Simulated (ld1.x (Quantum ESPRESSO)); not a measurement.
**PBEsol ultrasoft dataset for Rb (Z = 37), scalar-relativistic all-electron reference.**

```json
{"Element": "Rb", "Generator": "ld1.x (Quantum ESPRESSO) 7.5", "Type": "ultrasoft", "Functional": "PBEsol", "Relativity": "scalar-relativistic", "Frozen core": "[Ar] 3d10 4s2", "Valence charge": "7", "Reference configuration": "4p6 4d0 5s0.5 5p0.5", "Partial waves": "5s (bound): rcut 3.20, rcutus 3.90 bohr; 5s channel at 0.5 Ry: rcut 3.20, rcutus 3.90 bohr; 4p (bound): rcut 2.45, rcutus 2.60 bohr; 5p (bound): rcut 2.45, rcutus 2.60 bohr; 4d (bound, empty): rcut 4.30, rcutus 4.75 bohr; 4d channel at 3.15 Ry: rcut 4.30, rcutus 4.75 bohr", "Local potential": "all-electron potential smoothed inside 3.90 bohr (lloc = -2)", "Core correction": "none", "Augmentation charge": "built from norm-conserving waves at rcut, not smoothed further"}
```

Q: Does this generation succeed?

A: No. ld1.x (Quantum ESPRESSO) 7.5 stopped with "run_pseudo: Errors in PS-KS equation": the pseudo-atom solver did not find the valence states with the expected number of nodes, which is the usual sign of a ghost state. Before that it printed "Warning: n=1, l=0 expected 0 nodes, found 1".

Cost: the run behind this lasted 1 s of wall time on one thread (processor not recorded).
